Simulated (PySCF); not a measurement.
```xyz
6

C     -0.4190    -0.0362    -0.0167
N      0.9320    -0.1171    -0.1697
H     -0.7588     0.9958    -0.2399
H     -0.9241    -0.7305    -0.7124
H     -0.6944    -0.3143     1.0210
H      1.8642     0.2024     0.1176
```

Charge 1, multiplicity 3.

**Question.** Give the Mulliken and meta-Löwdin atomic charges from B3LYP-D3(BJ)/def2-TZVP run with PySCF.

**Answer.** 
```json
[
 {"atom": "C1", "Mulliken (e)": "-0.21", "meta-Löwdin (e)": "-0.21"},
 {"atom": "N2", "Mulliken (e)": "0.09", "meta-Löwdin (e)": "0.16"},
 {"atom": "H3", "Mulliken (e)": "0.25", "meta-Löwdin (e)": "0.23"},
 {"atom": "H4", "Mulliken (e)": "0.25", "meta-Löwdin (e)": "0.23"},
 {"atom": "H5", "Mulliken (e)": "0.25", "meta-Löwdin (e)": "0.23"},
 {"atom": "H6", "Mulliken (e)": "0.37", "meta-Löwdin (e)": "0.35"}
]
```
